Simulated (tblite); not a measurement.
C₅H₁₅NSi₂.
Numbering: `[CH3:1][CH:2]([CH3:3])[N:4]1[SiH2:5][CH2:6][CH2:7][SiH2:8]1` (hydrogens: H9, H10, H11 on C1; H12 on C2; H13, H14, H15 on C3; H16, H17 on Si5; H18, H19 on C6; H20, H21 on C7; H22, H23 on Si8)

Structure used (GFN2-xTB), in Å, numbered top down from 1:
```
atom  x, y, z in Å
C1    -2.2922   -0.1415    0.8497
C2    -1.4565   -0.3661   -0.4104
C3    -1.9144    0.5596   -1.5321
N4    -0.0461   -0.2032   -0.1309
Si5    0.9457   -1.5898    0.1913
C6     2.6154   -0.6970    0.2960
C7     2.3666    0.7345    0.7787
Si8    0.7239    1.3433    0.0476
H9    -3.3441   -0.3304    0.6493
H10   -2.1757    0.8833    1.1925
H11   -1.9572   -0.8125    1.6365
H12   -1.6063   -1.4034   -0.7368
H13   -2.9440    0.3397   -1.8041
H14   -1.8468    1.5959   -1.2125
H15   -1.2827    0.4248   -2.4058
H16    0.8446   -2.5437   -0.9199
H17    0.5693   -2.2649    1.4440
H18    3.0675   -0.6681   -0.6963
H19    3.3263   -1.2110    0.9427
H20    3.2032    1.3850    0.5243
H21    2.2966    0.7370    1.8672
H22    0.0035    2.2409    0.9615
H23    0.8989    2.0147   -1.2494
```

Method: GFN2-xTB as coded in tblite; computed harmonic values from a numerical Hessian at the method's own geometry, unscaled. The method is semi-empirical: single wavenumbers can be off by several per cent or more. Modes of hydrogen on silicon can be 10 to 20 % off. One conformer, not necessarily the lowest.

Harmonic wavenumbers (cm⁻¹): 44.0, 69.0, 147.0, 153.8, 184.0, 212.0, 244.0, 264.7, 368.2, 380.4, 411.4, 473.5, 484.3, 514.3, 543.6, 560.9, 586.2, 653.8, 683.2, 698.2, 772.7, 790.9, 807.6, 813.3, 833.1, 914.3, 937.6, 955.5, 974.0, 1055.6, 1065.6, 1067.1, 1140.4, 1145.5, 1175.0, 1216.0, 1274.1, 1290.0, 1324.2, 1344.0, 1390.9, 1405.4, 1484.3, 1490.1, 1491.9, 1493.5, 1503.7, 1504.2, 2171.0, 2179.3, 2210.7, 2222.2, 2891.2, 2963.0, 2976.6, 2985.1, 2995.5, 3027.8, 3033.0, 3037.8, 3041.9, 3044.9, 3045.2.

A = 2193, B = 1093, C = 884.3 MHz; mass 145.074 u (most abundant isotopes); point group C1, symmetry number 1.

Task: Zero-point energy?

Result: ½Σν̃ = 41081 cm⁻¹ = 491.44 kJ/mol.

Task: Entropy at 273.15 K, 1 bar (ideal gas, RRHO, classical rotation)?

Result: Translation 169.11, rotation 121.95, vibration 121.13: S = 412.2 J/(mol K).

Task: And Cp and H(273.15 K) − H(0)?

Result: Cp = 175.60 J/(mol K), of which vibrations give 142.34 (their classical limit is 63 R = 523.8); H(273.15 K) − H(0) = 27.44 kJ/mol without the zero-point energy, 18.36 from vibrations.

Task: Blend soft modes into free rotors: weight 1/[1 + (100 cm⁻¹/ν̃)⁴] for the oscillator and the rest for a rotor with moment μB/(μ + B), μ = h/(8π²ν), B = 10⁻⁴⁴ kg m². What vibrational entropy results?

Result: 112.82 J/(mol K) in place of 121.13, which changes −T·S at 273.15 K by +2.27 kJ/mol.

Task: Which modes carry the vibrational entropy at 273.15 K?

Result: 44.0 cm⁻¹: 20.49; 69.0 cm⁻¹: 16.78; 147.0 cm⁻¹: 10.65; 153.8 cm⁻¹: 10.29; 184.0 cm⁻¹: 8.89; 212.0 cm⁻¹: 7.82 J/(mol K); the other 57 give 46.22 together.

Task: What must be added to the electronic energy to get the Gibbs energy at 273.15 K and 1 bar?

Result: ZPE + [H(273.15 K) − H(0)] − T·S = 491.44 + 27.44 − 112.59 = 406.29 kJ/mol.

Task: How do the functions run with temperature in this model?

Result: 
| T (K) | S (J/(mol K)) | Cp (J/(mol K)) | H − H(0) (kJ/mol) | G − H(0) (kJ/mol) | ln q(vib) |
| --- | --- | --- | --- | --- | --- |
| 150 | 329.7 | 106.8 | 10.08 | -39.38 | 2.97 |
| 250 | 397.2 | 162.6 | 23.53 | -75.78 | 5.80 |
| 298.15 | 428.2 | 189.4 | 32.01 | -95.65 | 7.23 |
| 400 | 491.3 | 241.7 | 54.02 | -142.50 | 10.32 |
| 600 | 605.3 | 321.2 | 110.80 | -252.39 | 16.44 |
| 900 | 751.5 | 398.6 | 219.73 | -456.61 | 25.24 |

q(vib) and H(0) count from the zero-point level.

Hindered rotation and anharmonicity are outside this model. Other conformers, if any are populated, would add a mixing term that is left out. The structure is chiral; the term R ln 2 for an equal mix with its mirror image is left out.

The GFN2-xTB harmonic vibrations run behind this (23 atoms in its input) took 1.2 s on one thread of Arm Neoverse V1. The host was shared with other jobs, which can slow a run.
